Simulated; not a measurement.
# Molecular dynamics of ClGeH$_{3}$O$_{3}$

Input file:

```yaml
crystal:
  periodic: [false, false, false]
  atoms:
    - { symbol: Ge, position_ang: [-0.119061, -0.151369, 0.005843] }
    - { symbol: Cl, position_ang: [0.154862, 0.05923, 2.124756] }
    - { symbol: O, position_ang: [1.388138, -0.638044, -0.689666] }
    - { symbol: H, position_ang: [2.167483, -0.15954, -0.449823] }
    - { symbol: O, position_ang: [-0.653786, 1.351508, -0.658529] }
    - { symbol: H, position_ang: [-1.587192, 1.48652, -0.731974] }
    - { symbol: O, position_ang: [-1.323582, -1.345544, -0.331365] }
    - { symbol: H, position_ang: [-1.119462, -2.251261, -0.152342] }
basis:
  gaussian: { orbitals: def2-SVP }
hamiltonian:
  xc: hf
md:
  timestep: 1.0
  n_steps: 500
  ensemble: nvt_nose_hoover
  temperature: 300.0
  initial_velocities: maxwell_boltzmann
  seed: 658848
  nose_hoover: { tau: 50.0, chain_length: 3 }
```

Launched with:

```bash
$ dft run input.yaml --threads 2 --pin off --max-ram 3072MiB --backend cpu --events-out ev --progress --plain --runs-dir out
```

It starts from a relaxed structure.

Output, in part (step lines, the closing report, with atoms numbered from 0):

```
md step     0: t =     0.00 fs  T =   300.0 K  F+E_penalty+E_count = -75123.65678388 eV  E_kin = 0.232668 eV  conserved = -75123.42411588 eV  (33 SCF iters)
md step     1: t =     1.00 fs  T =   270.0 K  F+E_penalty+E_count = -75123.62949741 eV  E_kin = 0.209408 eV  conserved = -75123.42009116 eV  (33 SCF iters)
md step     2: t =     2.00 fs  T =   242.9 K  F+E_penalty+E_count = -75123.60482549 eV  E_kin = 0.188389 eV  conserved = -75123.41645614 eV  (35 SCF iters)
md step     3: t =     3.00 fs  T =   267.4 K  F+E_penalty+E_count = -75123.62919782 eV  E_kin = 0.207395 eV  conserved = -75123.42186653 eV  (34 SCF iters)
md step     4: t =     4.00 fs  T =   270.6 K  F+E_penalty+E_count = -75123.63305176 eV  E_kin = 0.209838 eV  conserved = -75123.42334440 eV  (33 SCF iters)
md step     5: t =     5.00 fs  T =   224.1 K  F+E_penalty+E_count = -75123.59241737 eV  E_kin = 0.173806 eV  conserved = -75123.41882077 eV  (34 SCF iters)
md step     6: t =     6.00 fs  T =   197.3 K  F+E_penalty+E_count = -75123.56965043 eV  E_kin = 0.152993 eV  conserved = -75123.41696654 eV  (35 SCF iters)
md step     7: t =     7.00 fs  T =   218.5 K  F+E_penalty+E_count = -75123.59030373 eV  E_kin = 0.169430 eV  conserved = -75123.42132363 eV  (34 SCF iters)
[... lines left out ...]
md step   497: t =   497.00 fs  T =   180.9 K  F+E_penalty+E_count = -75123.26727392 eV  E_kin = 0.140321 eV  conserved = -75123.41360902 eV  (34 SCF iters)
md step   498: t =   498.00 fs  T =   204.0 K  F+E_penalty+E_count = -75123.28983168 eV  E_kin = 0.158240 eV  conserved = -75123.41836124 eV  (34 SCF iters)
md step   499: t =   499.00 fs  T =   165.0 K  F+E_penalty+E_count = -75123.25795252 eV  E_kin = 0.127995 eV  conserved = -75123.41687283 eV  (34 SCF iters)
md step   500: t =   500.00 fs  T =   114.8 K  F+E_penalty+E_count = -75123.20952638 eV  E_kin = 0.089062 eV  conserved = -75123.40752750 eV  (34 SCF iters)
Total energy: -75123.20952638 eV, -2760.7270297540 hartree
Atom 0 at    -0.113539    -0.158539     0.013825 Å, force     0.044151    -0.384961    -1.820960 eV/Å
Atom 1 at     0.078324     0.077934     2.024683 Å, force     0.516204    -0.013518     2.979100 eV/Å
Atom 2 at     1.375888    -0.599390    -0.748857 Å, force    -0.213281     0.906319    -0.405502 eV/Å
Atom 3 at     1.971772    -1.218260    -0.377970 Å, force     0.170251    -0.400573     0.338317 eV/Å
Atom 4 at    -0.692383     1.409605    -0.441378 Å, force    -2.107409    -2.465814    -1.287894 eV/Å
Atom 5 at    -0.046388     2.010693    -0.270669 Å, force     2.194731     2.719696     0.505605 eV/Å
Atom 6 at    -1.154084    -1.460678    -0.345151 Å, force    -1.503399    -0.709354    -0.091022 eV/Å
Atom 7 at    -2.053945    -1.566106    -0.029559 Å, force     0.898751     0.348206    -0.217644 eV/Å
Dipole moment:     0.076907    -0.070456     0.239387 e Å
```

The steps, from the saved trajectory:

| time (fs) | T (K) | potential energy less start (eV) | conserved less start (meV/atom) |
| --- | --- | --- | --- |
| 0 | 300 | 0.000 | 0.00 |
| 16 | 160 | 0.113 | 0.14 |
| 32 | 151 | 0.136 | 0.52 |
| 48 | 199 | 0.144 | 1.07 |
| 64 | 224 | 0.178 | 1.42 |
| 80 | 200 | 0.245 | 1.19 |
| 96 | 119 | 0.321 | 0.60 |
| 112 | 443 | 0.094 | 0.19 |
| 128 | 351 | 0.186 | 0.12 |
| 144 | 429 | 0.136 | 0.25 |
| 160 | 296 | 0.250 | 0.81 |
| 176 | 296 | 0.259 | 1.27 |
| 192 | 311 | 0.255 | 1.67 |
| 208 | 202 | 0.339 | 1.83 |
| 224 | 343 | 0.222 | 1.60 |
| 240 | 167 | 0.335 | 1.23 |
| 256 | 284 | 0.230 | 0.82 |
| 272 | 290 | 0.207 | 0.43 |
| 288 | 413 | 0.092 | 0.25 |
| 304 | 305 | 0.139 | 0.31 |
| 320 | 198 | 0.200 | 0.55 |
| 336 | 241 | 0.146 | 0.98 |
| 352 | 131 | 0.213 | 1.21 |
| 368 | 228 | 0.124 | 1.09 |
| 384 | 122 | 0.196 | 0.65 |
| 400 | 201 | 0.140 | 0.29 |
| 416 | 226 | 0.153 | 0.04 |
| 432 | 236 | 0.183 | 0.31 |
| 448 | 296 | 0.215 | 1.04 |
| 464 | 207 | 0.332 | 1.60 |
| 480 | 384 | 0.229 | 1.80 |
| 496 | 172 | 0.400 | 1.75 |

The run went to its last step. The conserved energy stayed within 2.1 meV per atom of its start (net change 2.1 meV per atom), so the integration is sound. The mean temperature of the second half is 17 % below the set value. A run of 0.5 ps of so small a system gives no equilibrium averages.

The same pairs are bonded in the first frame and the last. Pairs count as bonded within 1.25 times the sum of covalent radii (0.12 Å more for H–H).

Last frame:

```xyz
8
Properties=species:S:1:pos:R:3
Ge -0.114 -0.159 0.014
Cl 0.078 0.078 2.025
O 1.376 -0.599 -0.749
H 1.972 -1.218 -0.378
O -0.692 1.410 -0.441
H -0.046 2.011 -0.271
O -1.154 -1.461 -0.345
H -2.054 -1.566 -0.030
```

Run time: 9.9 min on 2 threads of Intel(R) Xeon(R) Platinum 8559C (Emerald Rapids), on a shared host, peak memory 0.26 GiB.
